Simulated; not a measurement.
`C[CH](C)[AlH][SH]` + HCl → `C[CH](C)[AlH][Cl]` + H₂S  (ligand exchange at the Al–S bond)

Gas-phase electronic energies from the program, PBE0-D4/def2-TZVP geometries. CBS: MP2 limit from def2 TZ/QZ plus the TZ coupled-cluster correction, frozen cores. This one scheme is used for every species. DFT in def2-TZVPP. B3LYP here is the variant with VWN-RPA as its local correlation; programs differ in this. HSE06 is defined as in plane-wave codes. One conformer a species, not always the lowest.

`C[CH](C)[AlH][SH]`:

```xyz
14

C     0.921    0.158   -1.400
C     0.575    0.025    0.086
C    -0.137    1.271    0.602
Al   -0.383   -1.663    0.406
S    -2.353   -1.694    1.358
H     0.022    0.277   -2.014
H     1.465   -0.711   -1.782
H     1.547    1.039   -1.583
H     1.522   -0.081    0.635
H     0.460    2.173    0.421
H    -0.333    1.223    1.677
H    -1.098    1.422    0.100
H     0.190   -3.078   -0.021
H    -2.397   -0.360    1.514
```

HCl:

Z-matrix (Å, degrees):
```
Cl
H 1 1.279
```

`C[CH](C)[AlH][Cl]`:

Z-matrix (Å, degrees):
```
C
C 1 1.527
H 1 1.096 2 111.1
H 1 1.092 2 112.3 3 120.7
H 1 1.094 2 111.4 3 -119.2
C 2 1.530 1 111.8 3 57.6
Al 2 1.959 1 114.2 3 -174.6
H 2 1.102 1 107.7 3 -60.1
H 6 1.094 2 112.5 1 -178.6
H 6 1.096 2 111.1 1 -58.1
H 6 1.095 2 111.5 1 60.9
Cl 7 2.107 2 119.2 1 22.2
H 7 1.582 2 124.3 1 -159.1
```

H₂S:

Z-matrix (Å, degrees):
```
S
H 1 1.341
H 1 1.341 2 92.3
```

```
             level  ΔE (kcal/mol)  difference from CCSD(T)/CBS
           PBE0-D4          -10.9                          0.7
           ωB97X-V          -12.3                         -0.7
            revPBE          -11.1                          0.5
            r2SCAN          -11.7                         -0.1
              PBE0          -11.4                          0.2
             B3LYP          -12.8                         -1.2
             HSE06          -11.3                          0.3
RPA@PBE/def2-TZVPP          -11.3                          0.3
     CCSD/def2-SVP          -13.2                         -1.6
  CCSD(T)/def2-SVP          -12.7                         -1.1
       CCSD(T)/CBS          -11.6                            0
```

Largest T1 diagnostic among the species: 0.010.

At CCSD(T), def2-SVP lies −1.1 kcal/mol from the extrapolated value and def2-TZVPP +0.3 kcal/mol. Leaving LDA and LC-ωPBE aside and taking each functional with its dispersion term where it has one, the values, not all of them listed here, spread over 2.6 kcal/mol, from BHLYP-D4 to revPBE-D4. LDA lies +1.0 kcal/mol from PBE without D4. In def2-TZVPP, CCSD(T) changes the Hartree–Fock value by +3.5 kcal/mol (the triples alone add +0.6 kcal/mol) and MP2 changes it by +3.4 kcal/mol.

CCSD(T)/CBS has its own doubt, a few kJ/mol and more with outer-core shells, so smaller differences from it don't rank the levels.

Wall times of runs on species here (2 to 14 atoms): revPBE-D4/def2-TZVPP single point (4 runs), 0.15 to 3.3 s each on 2 to 4 threads; PBE0-D4/def2-TZVPP single point (4 runs), 0.2 to 4.7 s each on 2 to 4 threads; LC-wPBE/def2-TZVPP single point, 3.9 s on 4 threads; BHLYP-D4/def2-TZVPP single point (4 runs), 0.25 to 75 s each on 2 to 4 threads; PBE0-D4/def2-TZVP relaxation (4 runs), 0.6 to 84 s each on 2 to 4 threads; CCSD(T)/def2-TZVPP single point (4 runs), 0.25 s to 15 min each on 2 to 4 threads. The processor was Arm Neoverse V1 (where recorded). Some hosts were shared, and the program was a development build.
